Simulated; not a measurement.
Values are calculated unless marked as measured or tabulated.
All-electron atom: the radium ion Ra4+ in [Hg] 6p4.

Code: a radial shooting solver on a logarithmic mesh with Libxc functionals. Model: Dirac Kohn-Sham, B86b exchange with PBE correlation, spin-unpolarised, spherical densities, point nucleus; open shells fill j = l - 1/2 first.

Energy parts (eV):
part                       energy
total                  -681606.89
kinetic                 817715.04
electron-nucleus      -1741320.33
Hartree                 254031.74
exchange-correlation    -12033.34

Orbitals (lengths in bohr, moments of r in powers of bohr):
1s1/2: occ. 2; eigenvalue (eV) -104068.6; <r^4> 2.468e-07; <1/r> 113.8; small-component weight 1.15e-01
2s1/2: occ. 2; eigenvalue (eV) -19135.01; <r^4> 0.00003426; <1/r> 28.50; small-component weight 2.69e-02
2p1/2: occ. 2; eigenvalue (eV) -18421.10; <r^4> 0.00001987; <1/r> 28.40; small-component weight 2.70e-02
2p3/2: occ. 4; eigenvalue (eV) -15343.93; <r^4> 0.00003509; <1/r> 21.65; small-component weight 2.32e-02
3s1/2: occ. 2; eigenvalue (eV) -4773.327; <r^4> 0.001224; <1/r> 10.40; small-component weight 9.16e-03
3p1/2: occ. 2; eigenvalue (eV) -4450.321; <r^4> 0.001048; <1/r> 10.30; small-component weight 9.10e-03
3p3/2: occ. 4; eigenvalue (eV) -3749.809; <r^4> 0.001588; <1/r> 8.524; small-component weight 8.00e-03
3d3/2: occ. 4; eigenvalue (eV) -3231.872; <r^4> 0.001019; <1/r> 8.426; small-component weight 7.89e-03
3d5/2: occ. 6; eigenvalue (eV) -3086.703; <r^4> 0.001150; <1/r> 8.052; small-component weight 7.60e-03
4s1/2: occ. 2; eigenvalue (eV) -1198.871; <r^4> 0.02556; <1/r> 4.445; small-component weight 3.26e-03
4p1/2: occ. 2; eigenvalue (eV) -1055.576; <r^4> 0.02640; <1/r> 4.332; small-component weight 3.16e-03
4p3/2: occ. 4; eigenvalue (eV) -877.2512; <r^4> 0.03880; <1/r> 3.720; small-component weight 2.73e-03
4d3/2: occ. 4; eigenvalue (eV) -647.1576; <r^4> 0.04214; <1/r> 3.533; small-component weight 2.52e-03
4d5/2: occ. 6; eigenvalue (eV) -614.0513; <r^4> 0.04702; <1/r> 3.402; small-component weight 2.42e-03
4f5/2: occ. 6; eigenvalue (eV) -312.9270; <r^4> 0.05610; <1/r> 3.112; small-component weight 2.07e-03
4f7/2: occ. 8; eigenvalue (eV) -304.6945; <r^4> 0.05928; <1/r> 3.063; small-component weight 2.03e-03
5s1/2: occ. 2; eigenvalue (eV) -278.1956; <r^4> 0.5064; <1/r> 1.929; small-component weight 9.84e-04
5p1/2: occ. 2; eigenvalue (eV) -224.9697; <r^4> 0.6308; <1/r> 1.814; small-component weight 8.93e-04
5p3/2: occ. 4; eigenvalue (eV) -185.8130; <r^4> 0.9418; <1/r> 1.591; small-component weight 7.54e-04
5d3/2: occ. 4; eigenvalue (eV) -108.6683; <r^4> 1.793; <1/r> 1.357; small-component weight 5.70e-04
5d5/2: occ. 6; eigenvalue (eV) -103.0760; <r^4> 2.026; <1/r> 1.309; small-component weight 5.40e-04
6s1/2: occ. 2; eigenvalue (eV) -69.4580; <r^4> 12.24; <1/r> 0.8105; small-component weight 2.34e-04
6p1/2: occ. 2; eigenvalue (eV) -54.4952; <r^4> 19.07; <1/r> 0.7212; small-component weight 1.89e-04
6p3/2: occ. 2; eigenvalue (eV) -47.8081; <r^4> 28.13; <1/r> 0.6428; small-component weight 1.58e-04
5f5/2: occ. 0; eigenvalue (eV) -29.5571; <r^4> 23.09; <1/r> 0.7598; small-component weight 1.95e-04
6d3/2: occ. 0; eigenvalue (eV) -29.4485; <r^4> 82.97; <1/r> 0.4888; small-component weight 9.61e-05
5f7/2: occ. 0; eigenvalue (eV) -29.1037; <r^4> 24.65; <1/r> 0.7452; small-component weight 1.88e-04
6d5/2: occ. 0; eigenvalue (eV) -28.7063; <r^4> 91.08; <1/r> 0.4766; small-component weight 9.25e-05
7s1/2: occ. 0; eigenvalue (eV) -27.2734; <r^4> 207.5; <1/r> 0.3876; small-component weight 6.93e-05
7p1/2: occ. 0; eigenvalue (eV) -22.6235; <r^4> 329.2; <1/r> 0.3462; small-component weight 5.76e-05
7p3/2: occ. 0; eigenvalue (eV) -20.8221; <r^4> 439.9; <1/r> 0.3203; small-component weight 5.15e-05

The highest occupied level is 6p3/2 at -47.808 eV. For comparison, the ionisation energy in NIST's Atomic Spectra Database is 53 eV (theoretical). In exact Kohn-Sham theory the highest level is minus the ionisation energy, but local and semilocal functionals leave it too shallow, through self-interaction and a potential that decays too fast; potentials with the right tail come closer. The density falls to 0.001 e/bohr^3 at r = 3.53 bohr. Summed over all electrons, <r^2> = 44.94 bohr^2, which gives a Langevin (diamagnetic) susceptibility term of -35.6 x 10^-6 cm^3/mol.

Beside tabulated values, note that spin-unpolarised runs miss the spin-polarisation part of the exchange energy of open shells.

Run time: the run behind this took 0.29 s of wall time on one thread (processor not recorded).
